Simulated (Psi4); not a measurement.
CH5O (SMILES C[OH2+]), charge +1, singlet, at a GFN2-xTB geometry.

The Psi4 input:
```
memory 2 GB

molecule {
1 1
C    -0.01927668    0.75112854    0.00090995
O    -0.01945091   -0.71002909    0.07309383
H    -1.05393514    1.08479565    0.06211764
H     0.89956319   -1.05604335    0.06619891
H     0.52546643    1.12435414    0.86667889
H     0.43988827    1.11244731   -0.91822338
H    -0.53971541   -1.09209225   -0.66698245
}

set {
  basis aug-cc-pvdz
}

energy('pbe')
print_variables()
```

Question: What does this run give for the total energy, nuclear repulsion energy?

Answer: 
| Item | Value |
|---|---|
| total energy | -115.8893 Eh |
| nuclear repulsion energy | 46.4113 Eh |
